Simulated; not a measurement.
All-electron atom: Pt V in [Kr] 4d10 4f14 5s1.5 5p6 5d6 6p0.5 (fractional occupations, a model configuration).

Method: scalar-relativistic Kohn-Sham, BLYP, spin-polarised, spherical densities, point nucleus; open shells are filled with parallel spins first (spin-orbit coupling, left out, can overturn this in heavy ions); computed with a radial shooting solver on a logarithmic mesh with Libxc functionals.

Energy parts (eV):
part                       energy
total                  -500921.35
kinetic                 558845.24
electron-nucleus      -1240816.39
Hartree                 190664.50
exchange-correlation     -9614.70

Orbitals (lengths in bohr, moments of r in powers of bohr; <r^-3> diverges for s and p1/2; r(max) is where P^2 peaks; r(90%) holds 90 % of the orbital's charge):
orbital  occ.  eigenvalue (eV)      <r^2>  r(90%)   r(max)  <r^-3>
1s up       1        -78504.16  0.0004058  0.0313  0.01061       -
1s down     1        -78504.06  0.0004058  0.0313  0.01061       -
2s up       1        -13838.09   0.006199   0.112  0.06121       -
2s down     1        -13837.68   0.006198   0.112  0.06121       -
2p up       3        -11999.01   0.005201   0.106  0.05058   24250
2p down     3        -11998.66   0.005201   0.106  0.05058   24250
3s up       1        -3293.504    0.04003   0.274   0.1726       -
3s down     1        -3293.306    0.04002   0.274   0.1726       -
3p up       3        -2758.103    0.04106   0.281   0.1717    5520
3p down     3        -2757.887    0.04105   0.281   0.1717    5520
3d up       5        -2178.011    0.03401   0.264   0.1398   690.4
3d down     5        -2177.693    0.03401   0.264   0.1398   690.4
4s up       1        -751.9548     0.1944   0.595   0.3897       -
4s down     1        -751.4884     0.1943   0.595   0.3898       -
4p up       3        -576.3888     0.2220   0.641   0.4099    1320
4p down     3        -575.9314     0.2219   0.641   0.4100    1319
4d up       5        -363.3687     0.2534   0.699   0.4180   143.7
4d down     5        -362.8266     0.2529   0.698   0.4181   143.8
5s up       1        -157.8810     0.9961    1.34   0.8667       -
5s down   0.5        -154.9589     0.9886    1.34   0.8632       -
4f up       7        -126.6160     0.3227   0.831   0.3847   27.18
4f down     7        -125.8409     0.3188   0.825   0.3846   27.34
5p up       3        -111.0480      1.306    1.55   0.9706   227.3
5p down     3        -107.7203      1.301    1.55   0.9664   230.5
5d up       5         -56.9106      2.243    2.08    1.194   16.24
5d down     1         -53.5561      2.306    2.12    1.194   16.01
6p up     0.5         -34.7555      7.311    3.63    2.366   39.82
6p down     0         -33.4977      7.649    3.72    2.416   36.75

The highest occupied level is 6p up at -34.756 eV. Summed over all electrons, <r^2> = 35.94 bohr^2, which gives a Langevin (diamagnetic) susceptibility term of -28.5 x 10^-6 cm^3/mol.

The run behind this took 0.31 s on one thread (processor not recorded).
